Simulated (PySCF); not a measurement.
Molecule: SMILES C(#N)C1([SiH3])CC1, C$_{4}$H$_{7}$NSi.

Molfile (atoms numbered from 1):
```
C4H7NSi
     RDKit          3D

 13 13  0  0  0  0  0  0  0  0999 V2000
    0.0014    1.8831    1.8885 N   0  0  0  0  0  0  0  0  0  0  0  0
   -0.0120    0.9822    1.1582 C   0  0  0  0  0  0  0  0  0  0  0  0
    0.0143   -0.1354    0.2558 C   0  0  0  0  0  0  0  0  0  0  0  0
    1.7193   -0.5565   -0.4413 Si  0  0  0  0  0  4  0  0  0  0  0  0
   -1.2063   -0.3618   -0.6252 C   0  0  0  0  0  0  0  0  0  0  0  0
   -0.9626   -1.2727    0.5217 C   0  0  0  0  0  0  0  0  0  0  0  0
    2.2575    0.5932   -1.2235 H   0  0  0  0  0  0  0  0  0  0  0  0
    2.6585   -0.9035    0.6636 H   0  0  0  0  0  0  0  0  0  0  0  0
    1.5266   -1.7372   -1.3367 H   0  0  0  0  0  0  0  0  0  0  0  0
   -2.0148    0.3690   -0.5463 H   0  0  0  0  0  0  0  0  0  0  0  0
   -1.0241   -0.7291   -1.6388 H   0  0  0  0  0  0  0  0  0  0  0  0
   -0.6095   -2.2893    0.3264 H   0  0  0  0  0  0  0  0  0  0  0  0
   -1.5985   -1.1746    1.4048 H   0  0  0  0  0  0  0  0  0  0  0  0
  1  2  3  0
  2  3  1  0
  3  4  1  0
  3  5  1  0
  5  6  1  0
  6  3  1  0
  4  7  1  0
  4  8  1  0
  4  9  1  0
  5 10  1  0
  5 11  1  0
  6 12  1  0
  6 13  1  0
M  END
```

Spin–spin couplings on one PBE0-D3(BJ)/def2-SVP geometry, PySCF 2.14, gas phase, non-relativistic, equivalent pairs averaged (spin–dipole term only in couplings to heteroatoms); isotopes ²⁹Si, ¹H, ¹³C, ¹⁵N; basis pcJ-1.

Question: How do the couplings (Hz) change with the functional? Times are CPU seconds on 1 thread of an Arm Neoverse V2, shared host.

Answer: 
```tsv
functional	functions	¹J(Si4,H7)	¹J(C5,H10)	¹J(C5,H11)	¹J(C2,C3)	¹J(C3,Si4)	¹J(N1,C2)	¹J(C5,C6)	core-s
HF	236	-259.0	206.9	204.5	143.2	-117.8	-84.8	38.9	34
LDA	236	-179.7	137.4	135.5	61.7	-44.8	-8.3	8.5	19
PBE	236	-199.3	162.0	159.8	70.1	-55.6	-10.2	15.1	27
KT2	236	-227.7	173.9	171.4	55.1	-52.1	-3.3	7.8	29
PBE0	236	-207.5	166.4	164.4	77.9	-65.2	-17.2	18.7	40
B97-2	236	-218.5	159.2	157.4	75.8	-75.0	-16.4	17.8	39
BHandHLYP	236	-235.1	187.0	184.9	92.8	-79.5	-29.9	26.0	43
CAM-B3LYP	236	-218.2	172.7	170.6	81.4	-67.5	-20.6	19.8	56
```
